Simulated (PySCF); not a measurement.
PySCF input file for cyclopropanecarbaldehyde (C₄H₆O), SMILES O=CC1CC1, ωB97X/def2-TZVP. Coordinates come from a B3LYP-D3(BJ)/def2-SVP optimisation. Other conformers were not sampled.

```python
import numpy as np
from pyscf import gto, scf, dft, lo
from pyscf.data import radii
from pyscf.prop.polarizability import rks as pol

mol = gto.M(
    atom='''
    O     0.62595864    1.66153309   -0.00000000
    C    -0.47427956    1.15861260    0.00000000
    C    -0.72026242   -0.30651025    0.00000000
    C     0.28205632   -1.18319282    0.74263450
    C     0.28205631   -1.18319281   -0.74263451
    H    -1.39567543    1.79717916    0.00000001
    H    -1.76951433   -0.61358883    0.00000002
    H    -0.11824505   -2.04939262    1.27539778
    H     1.08829342   -0.64568505    1.24894760
    H    -0.11824507   -2.04939262   -1.27539779
    H     1.08829340   -0.64568504   -1.24894762
    ''',
    basis='def2-TZVP',
    charge=0,
    spin=0,
    symmetry=True,
    max_memory=1600,
    verbose=4,
)
mf = dft.RKS(mol, xc='wb97x').density_fit(auxbasis='def2-universal-jkfit')
mf.grids.level = 3
mf.conv_tol = 1e-10
mf.max_cycle = 100
mf.kernel()
mf.analyze()

# [left out here: the lines that compute and print the populations, bond orders and multipoles]
```

Log of the run:

```
PySCF version 2.14.0

[INPUT] verbose = 4
[INPUT] num. atoms = 11
[INPUT] num. electrons = 38
[INPUT] charge = 0
[INPUT] spin (= nelec alpha-beta = 2S) = 0
[INPUT] symmetry True subgroup None
[INPUT] Mole.unit = angstrom
[INPUT] Symbol           X                Y                Z      unit          X                Y                Z       unit  Magmom
[INPUT]  1 O      0.625958640000   1.661533090000   0.000000000000 AA    1.182890394905   3.139842487002   0.000000000000 Bohr   0.0
[INPUT]  2 C     -0.474279560000   1.158612600000   0.000000000000 AA   -0.896258474879   2.189460498470   0.000000000000 Bohr   0.0
[INPUT]  3 C     -0.720262420000  -0.306510250000   0.000000000000 AA   -1.361098711616  -0.579220426872   0.000000000000 Bohr   0.0
[INPUT]  4 C      0.282056320000  -1.183192820000   0.742634500000 AA    0.533009196503  -2.235910382352   1.403375815653 Bohr   0.0
[INPUT]  5 C      0.282056310000  -1.183192810000  -0.742634510000 AA    0.533009177605  -2.235910363455  -1.403375834551 Bohr   0.0
[INPUT]  6 H     -1.395675430000   1.797179160000   0.000000010000 AA   -2.637444321485   3.396176409176   0.000000018897 Bohr   0.0
[INPUT]  7 H     -1.769514330000  -0.613588830000   0.000000020000 AA   -3.343897457193  -1.159514841792   0.000000037795 Bohr   0.0
[INPUT]  8 H     -0.118245050000  -2.049392620000   1.275397780000 AA   -0.223450760086  -3.872790773505   2.410152504078 Bohr   0.0
[INPUT]  9 H      1.088293420000  -0.645685050000   1.248947600000 AA    2.056576506966  -1.220167907226   2.360168907933 Bohr   0.0
[INPUT] 10 H     -0.118245070000  -2.049392620000  -1.275397790000 AA   -0.223450797880  -3.872790773505  -2.410152522976 Bohr   0.0
[INPUT] 11 H      1.088293400000  -0.645685040000  -1.248947620000 AA    2.056576469172  -1.220167888329  -2.360168945727 Bohr   0.0

nuclear repulsion = 166.23462436749
point group symmetry = Cs
symmetry origin: [-1.98918537e-09  1.98918557e-09 -2.98377816e-09]
symmetry axis x: [ 1.00000000e+00 -2.31621199e-09  2.69773256e-09]
symmetry axis y: [-2.31621199e-09 -1.00000000e+00 -1.12036901e-09]
symmetry axis z: [-2.69773257e-09 -1.12036897e-09  1.00000000e+00]
num. orbitals of irrep A' = 116
num. orbitals of irrep A" = 75
number of shells = 79
number of NR pGTOs = 278
number of NR cGTOs = 191
basis = def2-TZVP
ecp = {}


[settings echo left out]
init E= -232.065200667172
HOMO (A') = -0.313902004954262  LUMO (A") = -0.0636084387696343  gap/eV = 6.81083
cycle= 1 E= -231.110306563424  delta_E= 0.955  |g|= 0.816  |ddm|= 2.41
HOMO (A') = -0.206002559026775  LUMO (A") = 0.0694433540537283  gap/eV = 7.49527
cycle= 2 E= -230.974004463598  delta_E= 0.136  |g|= 1.25  |ddm|=  1.8
HOMO (A') = -0.355115886214815  LUMO (A") = 0.0488545047810796  gap/eV = 10.99259
cycle= 3 E= -231.248357396267  delta_E= -0.274  |g|= 0.042  |ddm|= 1.21
HOMO (A') = -0.362376490097393  LUMO (A") = 0.0535894488133231  gap/eV = 11.31901
cycle= 4 E= -231.248958409189  delta_E= -0.000601  |g|= 0.0228  |ddm|= 0.0867
HOMO (A') = -0.362397568778984  LUMO (A") = 0.0556594197731712  gap/eV = 11.37591
cycle= 5 E= -231.249102960207  delta_E= -0.000145  |g|= 0.00797  |ddm|= 0.0313
HOMO (A') = -0.363433034805908  LUMO (A") = 0.0553726629431921  gap/eV = 11.39628
cycle= 6 E= -231.249128714936  delta_E= -2.58e-05  |g|= 0.00217  |ddm|= 0.0186
HOMO (A') = -0.36367715689325  LUMO (A") = 0.0553011199351907  gap/eV = 11.40098
cycle= 7 E= -231.249132320377  delta_E= -3.61e-06  |g|= 0.000484  |ddm|= 0.0094
HOMO (A') = -0.36375675850914  LUMO (A") = 0.0553258900518294  gap/eV = 11.40382
cycle= 8 E= -231.249132518275  delta_E= -1.98e-07  |g|= 0.000104  |ddm|= 0.00262
HOMO (A') = -0.363778199277206  LUMO (A") = 0.0553237532412716  gap/eV = 11.40435
cycle= 9 E= -231.249132523799  delta_E= -5.52e-09  |g|= 2.99e-05  |ddm|= 0.000456
HOMO (A') = -0.363782090691576  LUMO (A") = 0.0553222016068915  gap/eV = 11.40441
cycle= 10 E= -231.249132524179  delta_E= -3.8e-10  |g|= 9.81e-06  |ddm|= 0.000105
HOMO (A') = -0.363781728423938  LUMO (A") = 0.05532160244422  gap/eV = 11.40438
cycle= 11 E= -231.249132524213  delta_E= -3.34e-11  |g|= 3.3e-06  |ddm|= 2.31e-05
HOMO (A') = -0.363782068234226  LUMO (A") = 0.0553214229142576  gap/eV = 11.40439
Extra cycle  E= -231.249132524217  delta_E= -3.98e-12  |g|= 2.09e-06  |ddm|= 1.04e-05
converged SCF energy = -231.249132524217
**** SCF Summaries ****
Total Energy =                        -231.249132524216577
Nuclear Repulsion Energy =             166.234624367490198
One-electron Energy =                 -641.494390750558182
Two-electron Energy =                  244.010633858851406
Two-electron Coulomb Energy =          276.480435952386699
DFT Exchange-Correlation Energy =      -32.469802093535286
HOMO-LUMO gap [eV] =                    11.404386879971035
Wave-function symmetry = A'
occupancy for each irrep:     A'   A"
                              14    5
**** MO energy ****
MO #1 (A' #1), energy= -19.1897461733022 occ= 2
MO #2 (A' #2), energy= -10.3491474133532 occ= 2
[...]
pop of  0 O 4dyz          0.00001
pop of  0 O 4dz^2         0.00018
pop of  0 O 4dxz          0.00006
pop of  0 O 4dx2-y2       0.00025
pop of  0 O 4f-3          0.00050
pop of  0 O 4f-2          0.00007
pop of  0 O 4f-1          0.00004
pop of  0 O 4f+0          0.00004
pop of  0 O 4f+1          0.00019
pop of  0 O 4f+2          0.00006
pop of  0 O 4f+3          0.00018
pop of  1 C 1s            1.99992
pop of  1 C 2s            0.96800
pop of  1 C 3s            0.00794
pop of  1 C 4s            0.00075
pop of  1 C 5s            0.00019
pop of  1 C 2px           0.94903
pop of  1 C 2py           1.01189
pop of  1 C 2pz           0.72540
pop of  1 C 3px           0.01268
pop of  1 C 3py           0.00934
pop of  1 C 3pz           0.00110
pop of  1 C 4px           0.00111
pop of  1 C 4py           0.00042
pop of  1 C 4pz           0.00010
pop of  1 C 3dxy          0.00284
pop of  1 C 3dyz          0.00129
pop of  1 C 3dz^2         0.00159
pop of  1 C 3dxz          0.00254
pop of  1 C 3dx2-y2       0.00509
pop of  1 C 4dxy          0.00093
pop of  1 C 4dyz          0.00006
pop of  1 C 4dz^2         0.00005
pop of  1 C 4dxz          0.00012
pop of  1 C 4dx2-y2       0.00027
pop of  1 C 4f-3          0.00130
pop of  1 C 4f-2          0.00009
pop of  1 C 4f-1          0.00049
pop of  1 C 4f+0          0.00038
pop of  1 C 4f+1          0.00071
pop of  1 C 4f+2          0.00002
pop of  1 C 4f+3          0.00035
pop of  2 C 1s            1.99991
pop of  2 C 2s            0.97198
pop of  2 C 3s            0.00271
pop of  2 C 4s            0.00086
pop of  2 C 5s            0.00010
pop of  2 C 2px           1.03565
pop of  2 C 2py           0.97828
pop of  2 C 2pz           1.15335
pop of  2 C 3px           0.00363
pop of  2 C 3py           0.00398
pop of  2 C 3pz           0.00204
pop of  2 C 4px           0.00043
pop of  2 C 4py           0.00066
pop of  2 C 4pz           0.00011
pop of  2 C 3dxy          0.00288
pop of  2 C 3dyz          0.00019
pop of  2 C 3dz^2         0.00170
pop of  2 C 3dxz          0.00071
pop of  2 C 3dx2-y2       0.00099
pop of  2 C 4dxy          0.00053
pop of  2 C 4dyz          0.00022
pop of  2 C 4dz^2         0.00020
pop of  2 C 4dxz          0.00020
pop of  2 C 4dx2-y2       0.00054
pop of  2 C 4f-3          0.00097
pop of  2 C 4f-2          0.00000
pop of  2 C 4f-1          0.00029
pop of  2 C 4f+0          0.00018
pop of  2 C 4f+1          0.00045
pop of  2 C 4f+2          0.00004
pop of  2 C 4f+3          0.00052
pop of  3 C 1s            1.99991
pop of  3 C 2s            0.98823
pop of  3 C 3s            0.00228
pop of  3 C 4s            0.00089
pop of  3 C 5s            0.00009
pop of  3 C 2px           1.08260
pop of  3 C 2py           1.09726
pop of  3 C 2pz           1.01448
pop of  3 C 3px           0.00249
pop of  3 C 3py           0.00306
pop of  3 C 3pz           0.00386
pop of  3 C 4px           0.00034
pop of  3 C 4py           0.00054
pop of  3 C 4pz           0.00021
pop of  3 C 3dxy          0.00238
pop of  3 C 3dyz          0.00124
pop of  3 C 3dz^2         0.00249
pop of  3 C 3dxz          0.00151
pop of  3 C 3dx2-y2       0.00017
pop of  3 C 4dxy          0.00021
pop of  3 C 4dyz          0.00031
pop of  3 C 4dz^2         0.00018
pop of  3 C 4dxz          0.00026
pop of  3 C 4dx2-y2       0.00027
pop of  3 C 4f-3          0.00027
pop of  3 C 4f-2          0.00071
pop of  3 C 4f-1          0.00019
pop of  3 C 4f+0          0.00042
pop of  3 C 4f+1          0.00023
pop of  3 C 4f+2          0.00026
pop of  3 C 4f+3          0.00014
pop of  4 C 1s            1.99991
pop of  4 C 2s            0.98823
pop of  4 C 3s            0.00228
pop of  4 C 4s            0.00089
pop of  4 C 5s            0.00009
pop of  4 C 2px           1.08260
pop of  4 C 2py           1.09726
pop of  4 C 2pz           1.01448
pop of  4 C 3px           0.00249
pop of  4 C 3py           0.00306
pop of  4 C 3pz           0.00386
pop of  4 C 4px           0.00034
pop of  4 C 4py           0.00054
pop of  4 C 4pz           0.00021
pop of  4 C 3dxy          0.00238
pop of  4 C 3dyz          0.00124
pop of  4 C 3dz^2         0.00249
pop of  4 C 3dxz          0.00151
pop of  4 C 3dx2-y2       0.00017
pop of  4 C 4dxy          0.00021
pop of  4 C 4dyz          0.00031
pop of  4 C 4dz^2         0.00018
pop of  4 C 4dxz          0.00026
pop of  4 C 4dx2-y2       0.00027
pop of  4 C 4f-3          0.00027
pop of  4 C 4f-2          0.00071
pop of  4 C 4f-1          0.00019
pop of  4 C 4f+0          0.00042
pop of  4 C 4f+1          0.00023
pop of  4 C 4f+2          0.00026
pop of  4 C 4f+3          0.00014
pop of  5 H 1s            0.91525
pop of  5 H 2s            0.00587
pop of  5 H 3s            0.00281
pop of  5 H 2px           0.00071
pop of  5 H 2py           0.00090
pop of  5 H 2pz           0.00000
pop of  6 H 1s            0.87433
pop of  6 H 2s            0.00448
pop of  6 H 3s            0.00234
pop of  6 H 2px           0.00073
pop of  6 H 2py           0.00022
pop of  6 H 2pz           0.00015
pop of  7 H 1s            0.86837
pop of  7 H 2s            0.00464
pop of  7 H 3s            0.00236
pop of  7 H 2px           0.00019
pop of  7 H 2py           0.00054
pop of  7 H 2pz           0.00032
pop of  8 H 1s            0.85791
pop of  8 H 2s            0.00507
pop of  8 H 3s            0.00267
pop of  8 H 2px           0.00051
pop of  8 H 2py           0.00029
pop of  8 H 2pz           0.00030
pop of  9 H 1s            0.86837
pop of  9 H 2s            0.00464
pop of  9 H 3s            0.00236
pop of  9 H 2px           0.00019
pop of  9 H 2py           0.00054
pop of  9 H 2pz           0.00032
pop of  10 H 1s           0.85791
pop of  10 H 2s           0.00507
pop of  10 H 3s           0.00267
pop of  10 H 2px          0.00051
pop of  10 H 2py          0.00029
pop of  10 H 2pz          0.00030
 [note: PySCF takes these on meta-Lowdin orbitals]
 ** Mulliken atomic charges  **
charge of    0O =     -0.42061
charge of    1C =      0.29402
charge of    2C =     -0.16432
charge of    3C =     -0.20748
charge of    4C =     -0.20748
charge of    5H =      0.07445
charge of    6H =      0.11775
charge of    7H =      0.12357
charge of    8H =      0.13325
charge of    9H =      0.12357
charge of   10H =      0.13325
Dipole moment(X, Y, Z, Debye): -1.98976, -2.07826, -0.00000
Mulliken charges [-0.3375  0.121  -0.0702 -0.2274 -0.2274  0.0788  0.1226  0.1272  0.1428
  0.1272  0.1428] spin [0. 0. 0. 0. 0. 0. 0. 0. 0. 0. 0.]
lowdin charges [ 0.0994 -0.2779 -0.2278 -0.2018 -0.2018  0.1151  0.1462  0.133   0.1413
  0.133   0.1413] spin [0. 0. 0. 0. 0. 0. 0. 0. 0. 0. 0.]
meta_lowdin charges [-0.4206  0.294  -0.1643 -0.2075 -0.2075  0.0744  0.1178  0.1236  0.1333
  0.1236  0.1333] spin [0. 0. 0. 0. 0. 0. 0. 0. 0. 0. 0.]
IAO charges [-0.4267  0.2818 -0.2064 -0.2635 -0.2635  0.0998  0.1479  0.1529  0.1624
  0.1529  0.1624] spin [0. 0. 0. 0. 0. 0. 0. 0. 0. 0. 0.]
bond order O1-C2: Mayer 2.047, Wiberg (Lowdin) 2.727
bond order O1-C3: Mayer -0.050, Wiberg (Lowdin) 0.188
bond order C2-C3: Mayer 0.977, Wiberg (Lowdin) 1.258
bond order C2-C4: Mayer 0.040, Wiberg (Lowdin) 0.150
bond order C3-C4: Mayer 0.895, Wiberg (Lowdin) 1.169
bond order C2-C5: Mayer 0.040, Wiberg (Lowdin) 0.150
bond order C3-C5: Mayer 0.895, Wiberg (Lowdin) 1.169
bond order C4-C5: Mayer 0.971, Wiberg (Lowdin) 1.313
bond order C2-H6: Mayer 0.976, Wiberg (Lowdin) 0.867
bond order C3-H7: Mayer 0.955, Wiberg (Lowdin) 0.825
bond order C4-H8: Mayer 0.975, Wiberg (Lowdin) 0.873
bond order C4-H9: Mayer 0.967, Wiberg (Lowdin) 0.864
bond order C5-H10: Mayer 0.975, Wiberg (Lowdin) 0.873
bond order C5-H11: Mayer 0.967, Wiberg (Lowdin) 0.864
dipole / D [-1.9898 -2.0783 -0.    ] traceless quadrupole (Buckingham) / D A [[ 1.3177 -3.8556 -0.    ]
 [-3.8556 -2.6667  0.    ]
 [-0.      0.      1.349 ]]
ESP charges [-0.4271  0.373  -0.1673 -0.3144 -0.3144  0.0251  0.1293  0.1658  0.1821
  0.1658  0.1821]
Isotropic polarizability 48.0543359827
Polarizability anisotropy 11.2123079901
 [note: both in bohr^3; PySCF takes this anisotropy from the diagonal elements only, leaving out xy = -1.52, so it depends on the axes and is a little below the rotation-invariant value]
```

The run converged.
